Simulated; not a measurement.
Reactions of C₂H₅FOSi (`C=CO[SiH2]F`).

Gas-phase electronic energies from the program, PBE0-D4/def2-TZVP geometries. CBS: MP2 limit from def2 TZ/QZ plus the TZ coupled-cluster correction, frozen cores. This one scheme is used for every species, atoms too. Functionals use def2-TZVPP. B3LYP here is the variant with VWN-RPA as its local correlation; programs differ in this. No spin–orbit coupling; open shells (•) take unrestricted orbitals. Spin–orbit coupling would lower the free atoms: a little for C, F, O, Si. One conformer a species, not always the lowest.

| reaction | CCSD(T)/CBS(def2) (kJ/mol) |
| --- | --- |
| `C=CO[SiH2]F` → 2 C• + F• + 5 H• + O• + Si• | ? |
| `C=CO[SiH2]F` + SiH₄ → `C=CO[SiH2][SiH3]` + H–F | 158 |
| `C=CO[SiH2]F` → `C[C@H]1O[Si@H]1F` | 61 |
| `C=CO[SiH2]F` + `CNC` → `C=CN(C)C` + `O[SiH2]F` | -50 |
| `C=CO[SiH2]F` + `[AlH2][SiH2]Cl` → `C=[CH][AlH][SiH2]Cl` + `O[SiH2]F` | -84 |
| `C=CO[SiH2]F` + CH₄ → `C=CO[SiH2]C` + H–F | ? |

(1) Fill in the missing values. (An estimate is asked.)

Largest T1 diagnostic: 0.013, for `C=CO[SiH2][SiH3]`.

Results:

(1) The program gave: `C=CO[SiH2]F` → 2 C• + F• + 5 H• + O• + Si•: +4021.0 kJ/mol; `C=CO[SiH2]F` + CH₄ → `C=CO[SiH2]C` + H–F: +147.9 kJ/mol.

Wall-clock times of runs on species here: PBE0-D4/def2-TZVP vibrational analysis (8 runs), 1.2 s to 3.8 min each. They ran on 2 to 4 threads of Arm Neoverse V1 (where recorded). Some shared hosts; development build.
